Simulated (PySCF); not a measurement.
# How methods differ on the fine-structure interval of Fm⁷³⁺

Fm⁷³⁺ [Ar] 3d9 [3d3/2^4 3d5/2^5, M_J = 5/2] → Fm⁷³⁺ [Ar] 3d9 [3d3/2^3 3d5/2^6, M_J = 3/2], as a difference of total energies. Calculation: PySCF 2.14, in an uncontracted even-tempered set (15 s from 28 bohr⁻², ratio 2.8; 13 p from 36 bohr⁻², ratio 2.8; 8 d from 36 bohr⁻², ratio 2.8; 3 f from 130 bohr⁻², ratio 3); the two-component X2C-1e Hamiltonian. Correlated levels: [Ne] frozen; the 70 highest virtual spinors dropped. "Screened" scales the spin-orbit matrix elements by Boettger's factors to mimic the two-electron term; Breit and QED terms are absent.

```tsv
method	fine-structure interval (cm⁻¹)
GHF (screened spin-orbit)	2309800
GMP2 (screened spin-orbit)	2308900
GHF (bare spin-orbit)	2571900
```
